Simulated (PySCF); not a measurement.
Choosing a molecule for a target property.

Species are written as SMILES; each is one conformer at its optimised geometry, gas phase (atoms past krypton carry core potentials, spin–orbit coupling is left out); the electronic structure was computed with PySCF and density fitting.

The conformers computed, where there is a choice (atom-mapped SMILES and torsion angles):
- `[F:1][CH2:2][SiH2:3][PH3+:4]`: F1–C2–Si3–P4 0°
- `[H]/[N:1]=[CH:2]/[CH2:3][SH:4]`: N1–C2–C3–S4 115°, H–S4–C3–C2 -63°
- `[SiH3:1][CH2:2][GaH-:3]1[Cl+:4][GaH2-:5][Cl+:6]1`: Si1–C2–Ga3–Cl4 -160°
- `[OH:1][CH2:2][CH:3]([Cl:4])[Cl:5]`: O1–C2–C3–Cl4 178°, H–O1–C2–C3 60°
- `[CH3:1][BH:2][PH:3][SiH3:4]`: C1–B2–P3–Si4 -137°

Task: Wanted: HOMO energy above -7 eV (CAM-B3LYP/def2-SVPD) and lowest triplet excitation (Tamm–Dancoff) below 5 eV (TDA CAM-B3LYP/def2-SVPD), at PBE0-D3(BJ)/def2-SVP geometries. Which candidate meets both?
A. `[SiH3][CH2][GaH-]1[Cl+][GaH2-][Cl+]1`
B. `[NH2][Mo]([NH2])([NH2])[NH2]`
C. `[H]/N=C/CS`
D. `OCC(Cl)Cl`
E. `[GeH3][GeH2][GeH3]`
F. `FC[SiH2][PH3+]`

Result: B. Computed values:
| species | HOMO energy | lowest triplet excitation (Tamm–Dancoff) |
| --- | --- | --- |
| FC[SiH2][PH3+] | -15.27 eV | 6.57 eV |
| OCC(Cl)Cl | -10.03 eV | 6.42 eV |
| [SiH3][CH2][GaH-]1[Cl+][GaH2-][Cl+]1 | -9.53 eV | 6.15 eV |
| [GeH3][GeH2][GeH3] | -9.00 eV | 5.95 eV |
| [H]/N=C/CS | -8.53 eV | 4.51 eV |
| [NH2][Mo]([NH2])([NH2])[NH2] | -5.56 eV | 0.68 eV |

Task: Wanted: HOMO–LUMO gap above 9.2 eV (CAM-B3LYP/def2-SVPD) and smallest rotational constant above 1 GHz (PBE0-D3(BJ)/def2-SVP), at PBE0-D3(BJ)/def2-SVP geometries. Which candidate meets both?
A. `[H]/N=C/CS`
B. `FC[SiH2][PH3+]`
C. `CBP[SiH3]`
D. `[SiH3][CH2][GaH-]1[Cl+][GaH2-][Cl+]1`

Result: B. Computed values:
```
                             species  HOMO–LUMO gap  smallest rotational constant
                           CBP[SiH3]        8.15 eV                     1.720 GHz
                          [H]/N=C/CS        8.97 eV                     2.792 GHz
[SiH3][CH2][GaH-]1[Cl+][GaH2-][Cl+]1        9.44 eV                     0.444 GHz
                      FC[SiH2][PH3+]       10.67 eV                     2.130 GHz
```

Task: Wanted: vertical ionisation energy below 10 eV (ΔSCF CAM-B3LYP/def2-SVPD) and electronic spatial extent ⟨r²⟩ about the centre of nuclear charge below 600 bohr² (CAM-B3LYP/def2-SVPD), at PBE0-D3(BJ)/def2-SVP geometries. Which candidate meets both?
A. `OCC(Cl)Cl`
B. `[H]/N=C/CS`
C. `CBP[SiH3]`
D. `FC[SiH2][PH3+]`
E. `[GeH3][GeH2][GeH3]`
F. `[SiH3][CH2][GaH-]1[Cl+][GaH2-][Cl+]1`

Result: B. Computed values:
```
                             species  vertical ionisation energy  electronic spatial extent ⟨r²⟩ about the centre of nuclear charge
                           CBP[SiH3]                     9.18 eV                                                          750 bohr²
                          [H]/N=C/CS                     9.59 eV                                                          450 bohr²
                  [GeH3][GeH2][GeH3]                     9.72 eV                                                         1403 bohr²
[SiH3][CH2][GaH-]1[Cl+][GaH2-][Cl+]1                    10.17 eV                                                         2455 bohr²
                           OCC(Cl)Cl                    11.00 eV                                                          721 bohr²
                      FC[SiH2][PH3+]                    16.29 eV                                                          566 bohr²
```

Task: Wanted: lowest singlet excitation below 6 eV (TDDFT CAM-B3LYP/def2-SVPD) and static isotropic polarisability above 85 au (CAM-B3LYP/def2-SVPD), at PBE0-D3(BJ)/def2-SVP geometries. Which candidate meets both?
A. `[H]/N=C/CS`
B. `[GeH3][GeH2][GeH3]`
C. `[NH2][Mo]([NH2])([NH2])[NH2]`
D. `CBP[SiH3]`
E. `[SiH3][CH2][GaH-]1[Cl+][GaH2-][Cl+]1`
F. `FC[SiH2][PH3+]`

Result: D. Computed values:
| species | lowest singlet excitation | static isotropic polarisability |
| --- | --- | --- |
| [NH2][Mo]([NH2])([NH2])[NH2] | 1.46 eV | 83.6 au |
| CBP[SiH3] | 4.94 eV | 86.0 au |
| [H]/N=C/CS | 5.30 eV | 55.2 au |
| [SiH3][CH2][GaH-]1[Cl+][GaH2-][Cl+]1 | 6.44 eV | 124.5 au |
| [GeH3][GeH2][GeH3] | 6.87 eV | 104.2 au |
| FC[SiH2][PH3+] | 7.07 eV | 60.2 au |

Wall times with 9 to 14 atoms in the input: PBE0-D3(BJ)/def2-SVP geometry optimisation (4 runs), 10 s to 1.7 min each; TDDFT CAM-B3LYP/def2-SVPD (7 runs), 41 s to 8.1 min each. They ran on one thread of Arm Neoverse V1 (where recorded). Each time covers all that its run computed. Some hosts were shared with other jobs.
